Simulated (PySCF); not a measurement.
Computed with PBE-D3(BJ)/def2-TZVP // r2SCAN-D4/def2-SVP (PySCF). Gas-phase values, no solvent. One relaxed conformer stands for a flexible species; it need not be the lowest. 

Reference species: [W(NH2)2(CH3)4] (neutral, multiplicity 1).

```json
{
  "mean_distance_from_the_central_atom_to_its_bonded_neighbours": "2.118 Å",
  "coordination_number": "6"
}
```

Changed species: [W(NH2)4(CH3)2] (2 of 6 NH2 replaced by CH3; the reference has 4 of 6 NH2 replaced by CH3).

Question: Predict the effect on the mean distance from the central atom to its bonded neighbours and coordination number.

Answer: the mean distance from the central atom to its bonded neighbours falls by 0.055 Å, to 2.063 Å; the coordination number stays essentially unchanged.
